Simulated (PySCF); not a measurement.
A side-by-side comparison of computed properties.

First species: C5H11ClOSi.
SMILES: `[C@@H]1(CCl)[C@H](OC)[C@H]1[SiH3]`

Second species: C4H4Cl2F2O2.
Numbering: `[F:1][CH:2]([F:3])[O:4][C@@H:5]1[O:6][C@@H:7]1[CH:8]([Cl:9])[Cl:10]` (hydrogens: H11 on C2; H12 on C5; H13 on C7; H14 on C8)

Levels: PBE0/pcSseg-1 for dipole moment, HOMO energy, LUMO energy and HOMO–LUMO gap; GFN2-xTB for rotational constant A and rotational constant C. Geometries: GFN2-xTB. All species are isolated and taken at one optimised geometry, non-relativistic unless stated. Electronic properties by PySCF.

Dipoles, sizes and rotational constants follow the conformer. The torsions of the flexible species, by atom-mapped SMILES:
- `[CH3:1][O:2][C@@H:3]1[C@@H:4]([SiH3:5])[C@@H:6]1[CH2:7][Cl:8]`: C1–O2–C3–C4 -83°, C4–C6–C7–Cl8 77°
- `[F:1][CH:2]([F:3])[O:4][C@@H:5]1[O:6][C@@H:7]1[CH:8]([Cl:9])[Cl:10]`: F1–C2–O4–C5 169°, C2–O4–C5–O6 -71°, O6–C7–C8–Cl9 85°

| property | column X | column Y |
| --- | --- | --- |
| dipole moment | 1.67 D | 2.78 D |
| HOMO energy | -8.98 eV | -7.50 eV |
| LUMO energy | -0.21 eV | 0.69 eV |
| HOMO–LUMO gap | 8.77 eV | 8.19 eV |
| rotational constant A | 1.757 GHz | 1.468 GHz |
| rotational constant C | 0.431 GHz | 0.619 GHz |

(1) Which column belongs to which species?

(2) How does each property change from the first species to the second?

Answers

(1) Column X is the second species and column Y the first. The first has 19 atoms and 80 electrons, the second 14 and 96.

(2) dipole moment -1.11 D; HOMO energy -1.48 eV; LUMO energy -0.90 eV; HOMO–LUMO gap +0.58 eV; rotational constant A +0.289 GHz; rotational constant C -0.188 GHz.

On the first: In atomic units the dipole is 1.10 e·bohr (1 au = 2.5417 D).

On the second: The dipole equals about 5.6 × 10⁻³⁰ C·m (1 D = 3.33564 × 10⁻³⁰ C·m). A dipole of 1.67 D is allowed in C1, and pure rotational transitions are dipole-allowed.

Timing: of two timed runs behind this (PBE0/pcSseg-1 NMR shielding; inputs of 14 to 19 atoms), the shorter took 31 s of wall time and the longer 44 s, on one thread of Arm Neoverse V1 or Arm Neoverse V2. The hosts were shared, so the times are rough.
